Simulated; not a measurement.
All-electron atom: Cm71+ in [Ar] 3d7. Calculated with a radial shooting solver on a logarithmic mesh with Libxc functionals: Dirac Kohn-Sham, exchange-only PBE, spin-unpolarised, spherical densities, finite nucleus; open shells fill j = l - 1/2 first; Fermi nuclear charge, rms radius 5.8153 fm.

Unscreened Slater integrals over Kohn-Sham orbitals (cm^-1). Large and small components are both included. Empty in this configuration: 4s1/2.

\begin{tabular}{lr}
integral & value \\ \hline
F0(3d5/2,3d5/2) & 1569200 \\
F2(3d5/2,3d5/2) & 811810 \\
F4(3d5/2,3d5/2) & 525320 \\
F0(3d5/2,3d3/2) & 1600300 \\
F2(3d5/2,3d3/2) & 820630 \\
G2(3d5/2,3d3/2) & 792330 \\
G4(3d5/2,3d3/2) & 512270 \\
F0(3d5/2,3p3/2) & 1454200 \\
F2(3d5/2,3p3/2) & 691940 \\
G1(3d5/2,3p3/2) & 717930 \\
G3(3d5/2,3p3/2) & 484900 \\
F0(3d5/2,3p1/2) & 1560900 \\
G3(3d5/2,3p1/2) & 561900 \\
F0(3d5/2,4s1/2) & 938740 \\
G2(3d5/2,4s1/2) & 94670 \\
F0(3d3/2,3d3/2) & 1634300 \\
F2(3d3/2,3d3/2) & 832780 \\
F0(3d3/2,3p3/2) & 1478900 \\
F2(3d3/2,3p3/2) & 687490 \\
G1(3d3/2,3p3/2) & 693300 \\
G3(3d3/2,3p3/2) & 467900 \\
F0(3d3/2,3p1/2) & 1592400 \\
G1(3d3/2,3p1/2) & 877570 \\
F0(3d3/2,4s1/2) & 946700 \\
G2(3d3/2,4s1/2) & 92729 \\
F0(3p3/2,3p3/2) & 1389600 \\
F2(3p3/2,3p3/2) & 685760 \\
F0(3p3/2,3p1/2) & 1475100 \\
G2(3p3/2,3p1/2) & 671020 \\
F0(3p3/2,4s1/2) & 918720 \\
G1(3p3/2,4s1/2) & 100140 \\
F0(3p1/2,3p1/2) & 1587800 \\
F0(3p1/2,4s1/2) & 945480 \\
G1(3p1/2,4s1/2) & 99789 \\
F0(4s1/2,4s1/2) & 756730 \\
\end{tabular}

Cost: the calculation behind this took 0.06 s (wall time) on one thread (processor not recorded).
